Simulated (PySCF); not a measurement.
Point-charge models of `C(COC(CC)=O)CC` (butyl propanoate) against its computed dipole.

Coordinates (PBE0-D3(BJ)/def2-SVP, Å) and charges (e) from the PBE0/pcSseg-1 density (PySCF):

| atom | x | y | z | Mulliken | IAO | Hirshfeld | ESP-fitted |
| --- | --- | --- | --- | --- | --- | --- | --- |
| C1 | -3.680 | -0.670 | 0.639 | -0.2703 | -0.4057 | -0.1120 | -0.2930 |
| C2 | -2.681 | 0.467 | 0.494 | -0.3023 | -0.2427 | -0.0599 | +0.1825 |
| C3 | -1.339 | 0.016 | -0.064 | -0.2814 | -0.2603 | -0.0759 | -0.1186 |
| C4 | -0.367 | 1.167 | -0.225 | +0.0858 | -0.0560 | +0.0057 | +0.0985 |
| O5 | 0.873 | 0.746 | -0.788 | -0.4796 | -0.3487 | -0.1020 | -0.5077 |
| C6 | 1.783 | 0.246 | 0.058 | +0.4612 | +0.5204 | +0.2176 | +0.7744 |
| O7 | 1.605 | 0.137 | 1.244 | -0.4180 | -0.4720 | -0.2499 | -0.5295 |
| C8 | 3.043 | -0.145 | -0.670 | -0.2913 | -0.3031 | -0.0732 | -0.1013 |
| C9 | 4.084 | -0.768 | 0.238 | -0.2670 | -0.4097 | -0.1165 | -0.2948 |
| H10 | -4.635 | -0.320 | 1.059 | +0.1190 | +0.1394 | +0.0412 | +0.0757 |
| H11 | -3.292 | -1.458 | 1.303 | +0.1146 | +0.1355 | +0.0400 | +0.0700 |
| H12 | -3.896 | -1.138 | -0.335 | +0.1114 | +0.1331 | +0.0380 | +0.0635 |
| H13 | -2.522 | 0.946 | 1.476 | +0.1239 | +0.1296 | +0.0386 | -0.0161 |
| H14 | -3.106 | 1.251 | -0.158 | +0.1151 | +0.1241 | +0.0350 | -0.0338 |
| H15 | -0.888 | -0.732 | 0.609 | +0.1396 | +0.1412 | +0.0342 | +0.0584 |
| H16 | -1.480 | -0.474 | -1.043 | +0.1221 | +0.1296 | +0.0342 | +0.0608 |
| H17 | -0.759 | 1.919 | -0.926 | +0.1241 | +0.1458 | +0.0447 | +0.0841 |
| H18 | -0.178 | 1.649 | 0.747 | +0.1260 | +0.1433 | +0.0364 | +0.0476 |
| H19 | 3.423 | 0.763 | -1.168 | +0.1497 | +0.1604 | +0.0504 | +0.0655 |
| H20 | 2.750 | -0.820 | -1.491 | +0.1480 | +0.1597 | +0.0494 | +0.0589 |
| H21 | 3.710 | -1.700 | 0.687 | +0.1241 | +0.1465 | +0.0410 | +0.0799 |
| H22 | 5.003 | -0.997 | -0.320 | +0.1182 | +0.1404 | +0.0427 | +0.0956 |
| H23 | 4.338 | -0.090 | 1.065 | +0.1272 | +0.1494 | +0.0408 | +0.0792 |

Problem. Compute μ = Σ q r for each scheme (1 e·Å = 4.803 D) and compare with the dipole of the full density.

Solution. The full density gives (-0.50, 0.25, -1.57) D, 1.67 D in size; dipole vectors point from the negative to the positive end.

| scheme | μx | μy | μz | size (D) | share of the full size (%) | angle to the full dipole (°) |
| --- | --- | --- | --- | --- | --- | --- |
| Mulliken | -0.12 | -0.24 | -0.86 | 0.91 | 54 | 26 |
| IAO | -0.53 | 0.36 | -1.74 | 1.86 | 112 | 3 |
| Hirshfeld | -0.36 | 0.23 | -1.26 | 1.33 | 80 | 2 |
| ESP-fitted | -0.51 | 0.24 | -1.54 | 1.64 | 99 | 1 |

Problem. Which set comes closest?

Solution. Length of the difference vector: ESP-fitted 0.03 D, IAO 0.21 D, Hirshfeld 0.33 D, Mulliken 0.94 D. Closest: ESP-fitted. ESP charges are fitted to the potential around the molecule, whose slowest-falling term is the dipole's. The schemes that divide the density aren't constrained to reproduce the dipole.

Problem. What is left for the Hirshfeld atoms' own dipoles?

Solution. The shares of the density sum to the whole, so what Σ q r misses lies in dipoles about the nuclei. The atomic dipoles sum to (-0.50, 0.25, -1.57) − (-0.36, 0.23, -1.26) = (-0.14, 0.02, -0.31) D, 0.33 D in size.

Problem. With the origin at the mean of the coordinates, (0.078, 0.000, 0.106) Å, which are the largest single terms, by size, of the IAO dipole along the direction of the full one?

Solution. O7 +3.42, C9 +2.82, H23 -1.57, H21 -1.33, O5 -1.20 D; all 23 atoms together +1.86 D. The single terms depend on the origin, their sum doesn't.

Problem. Give the size of the full dipole in other units.

Solution. 1.67 D = 0.655 au = 0.347 e·Å = 5.55 × 10⁻³⁰ C·m.

One conformer (not necessarily the lowest) at the PBE0-D3(BJ)/def2-SVP geometry, without solvent, vibrations or thermal averaging.

The PBE0/pcSseg-1 NMR shielding run behind this (23 atoms in its input) took 47 s of wall time on one thread (processor not recorded).
